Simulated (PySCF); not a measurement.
A species of formula C5H6F2 has this rotational fingerprint, computed with PBE0-D3(BJ)/def2-SVP geometry optimisation, gas phase in PySCF 2.14.0:

| Property | Result |
| --- | --- |
| Rotational constants | A = 4686, B = 1989, C = 1670 MHz |
| Dipole components | \|μa\| = 1.22 D, \|μb\| = 1.65 D, \|μc\| = 0.08 D |
| Inertial defect | -59.38 u·Å² |
| κ | -0.79 |

Question: Which structure is it? (One computed conformer of each.)
A. `[F:1][CH2:2][C@@:3]12[CH2:4][C@@H:5]1[C@@H:6]2[F:7]` with F1–C2–C3–C4 -132°
B. `[CH2:1]=[CH:2][C:3](=[CH2:4])[CH:5]([F:6])[F:7]` with C1–C2–C3–C4 -175°, C2–C3–C5–F6 179°
C. `[CH2:1]=[C:2]([F:3])/[C:4]([F:5])=[CH:6]\[CH3:7]` with C1–C2–C4–F5 0°
D. `[CH2:1]=[C:2]([F:3])[CH2:4][C:5](=[CH2:6])[F:7]` with C1–C2–C4–C5 121°, C2–C4–C5–C6 121°

Answer: A. It is FC[C@@]12C[C@@H]1[C@@H]2F, an asymmetric top, point group C1. The candidates at the same level (rigid rotor, commonest isotopes):

```
                   SMILES  A (MHz)  B (MHz)  C (MHz)  μa (D)  μb (D)  μc (D)  Δ (u·Å²)  point group           rotor
            C=CC(=C)C(F)F     3841     2320     1556    1.37    0.99    0.90    -24.51           C1  asymmetric top
FC[C@@]12C[C@@H]1[C@@H]2F     4686     1989     1670    1.22    1.65    0.08    -59.38           C1  asymmetric top
            C=C(F)CC(=C)F     4698     1767     1568    0.00    0.00    1.79    -71.29           C2  asymmetric top
          C=C(F)/C(F)=C\C     3539     2416     1449    0.67    0.18    0.00     -3.14           Cs  asymmetric top
```

`C=C(F)CC(=C)F` has B 11 % too low; `C=CC(=C)C(F)F` has A 18 % too low; `C=C(F)/C(F)=C\C` has A 24 % too low. No structure here is proved a minimum.

Time and hardware: 4 timed runs behind this (PBE0-D3(BJ)/def2-SVP geometry optimisation; inputs of 13 atoms) needed 55 s to 1.8 min of wall time each, on one thread of various Arm Neoverse processors. The hosts were shared, so the times are rough.
